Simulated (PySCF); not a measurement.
## How methods differ on the ionisation energy of Pa⁵⁷⁺

Pa⁵⁷⁺ [Ar] 3d10 4s2 4p4 [4p1/2^2 4p3/2^2, M_J = 2] → Pa⁵⁸⁺ [Ar] 3d10 4s2 4p3 [4p1/2^2 4p3/2^1, M_J = 3/2], as a difference of total energies. Calculation: PySCF 2.14, in an even-tempered Gaussian basis (16 s from 9.6 bohr⁻², ratio 2.8; 14 p from 12 bohr⁻², ratio 2.8; 8 d from 22 bohr⁻², ratio 2.8; 4 f from 54 bohr⁻², ratio 3); the two-component X2C-1e Hamiltonian. Correlated levels: [Ne] frozen; the 78 highest virtual spinors dropped. "Screened" scales the spin-orbit matrix elements by Boettger's factors to mimic the two-electron term; Breit and QED terms are absent.

```json
{"method": "GHF (spin-free)", "ionisation energy (eV)": "3695.4"}
{"method": "GMP2 (spin-free)", "ionisation energy (eV)": "3696.8"}
{"method": "GHF (screened spin-orbit)", "ionisation energy (eV)": "3626.9"}
{"method": "GMP2 (screened spin-orbit)", "ionisation energy (eV)": "3627.8"}
```

Breit and QED terms and the two-electron picture change are absent.

The spin-free rows relax to the high-spin LS determinant and lack the spin-orbit shift.

The labels give the starting determinants; with spin-orbit coupling the two ends relaxed to ⟨J²⟩ = 6.00, ⟨L²⟩ = 3.43, ⟨S²⟩ = 1.51 and ⟨J²⟩ = 3.75, ⟨L²⟩ = 2.72, ⟨S²⟩ = 1.58.

For comparison: 3637 ± 6 eV (theoretical estimate listed by NIST; NIST Atomic Spectra Database, ionization energies).
